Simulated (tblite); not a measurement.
Species: C4H7BF2Si.
Bonds: C1–C2 (triple), C2–Si3, Si3–C4, C4–C5, C5–B6, B6–F7, B6–F8. Hydrogens: H9 on C1; H10, H11 on Si3; H12, H13 on C4; H14, H15 on C5.

Computed with GFN2-xTB (tblite), gas phase: L-BFGS steps from a force-field or distance-geometry start until the largest atomic force falls under 0.01 eV/Å.

At the end of the run (lengths in Å): B6–F8 1.320, B6–F7 1.320, Si3–C4 1.907, C5–B6 1.577, C4–H13 1.091, C2–Si3 1.851, C5–H14 1.093, F7–B6–F8 113.3°, C5–B6–F7 122.7°, C2–Si3–C4 107.2°, Si3–C4–C5 112.5°, C2–Si3–C4–C5 -57°, Si3–C4–C5–B6 178°, C4–C5–B6–F7 -66°, H12–C4–Si3–C2 64°, H14–C5–B6–F7 53°.

**Question.** These geometries were met on the way; a selection of coordinates is given. Order them by energy above the end point, lowest first.
A. B6–F8 1.311, B6–F7 1.311, Si3–C4 1.901, C5–B6 1.564, C4–H13 1.091, C2–Si3 1.849, C5–H14 1.091, F7–B6–F8 115.6°, C5–B6–F7 122.1°, C2–Si3–C4 107.9°, Si3–C4–C5 112.5°, C2–Si3–C4–C5 -64°, Si3–C4–C5–B6 -179°, C4–C5–B6–F7 -60°, H12–C4–Si3–C2 59°, H14–C5–B6–F7 60°
B. B6–F8 1.325, B6–F7 1.324, Si3–C4 1.900, C5–B6 1.577, C4–H13 1.092, C2–Si3 1.847, C5–H14 1.096, F7–B6–F8 118.1°, C5–B6–F7 121.0°, C2–Si3–C4 108.2°, Si3–C4–C5 112.1°, C2–Si3–C4–C5 -64°, Si3–C4–C5–B6 -179°, C4–C5–B6–F7 -61°, H12–C4–Si3–C2 58°, H14–C5–B6–F7 60°
C. B6–F8 1.388, B6–F7 1.382, Si3–C4 1.886, C5–B6 1.611, C4–H13 1.098, C2–Si3 1.831, C5–H14 1.104, F7–B6–F8 121.2°, C5–B6–F7 119.8°, C2–Si3–C4 109.2°, Si3–C4–C5 110.5°, C2–Si3–C4–C5 -64°, Si3–C4–C5–B6 -179°, C4–C5–B6–F7 -61°, H12–C4–Si3–C2 57°, H14–C5–B6–F7 59°
D. B6–F8 1.455, B6–F7 1.448, Si3–C4 1.869, C5–B6 1.593, C4–H13 1.115, C2–Si3 1.828, C5–H14 1.112, F7–B6–F8 119.5°, C5–B6–F7 120.7°, C2–Si3–C4 109.8°, Si3–C4–C5 110.1°, C2–Si3–C4–C5 -65°, Si3–C4–C5–B6 -179°, C4–C5–B6–F7 -61°, H12–C4–Si3–C2 57°, H14–C5–B6–F7 59°
E. B6–F8 1.329, B6–F7 1.327, Si3–C4 1.898, C5–B6 1.586, C4–H13 1.093, C2–Si3 1.839, C5–H14 1.100, F7–B6–F8 119.5°, C5–B6–F7 120.4°, C2–Si3–C4 108.3°, Si3–C4–C5 111.9°, C2–Si3–C4–C5 -64°, Si3–C4–C5–B6 -179°, C4–C5–B6–F7 -61°, H12–C4–Si3–C2 58°, H14–C5–B6–F7 59°

**Answer.** A (0.021 eV), B (0.042 eV), E (0.075 eV), C (0.303 eV), D (0.707 eV).

```tsv
step	E above end (eV)	rms distance from the end, all atoms (Å)	largest force (eV/Å)	rms shift of all bonds from the end (Å)
5	0.021	0.095	0.439	0.005
4	0.042	0.097	0.534	0.004
3	0.075	0.099	1.591	0.008
1	0.303	0.106	2.438	0.028
0	0.707	0.114	3.632	0.052
```

Rows stand in the order of the answer.

The GFN2-xTB geometry optimisation behind this (15 atoms in its input) took 0.42 s on one thread of Arm Neoverse V1, with a peak memory of 0.18 GiB. The host was shared with other jobs, which can slow a run.
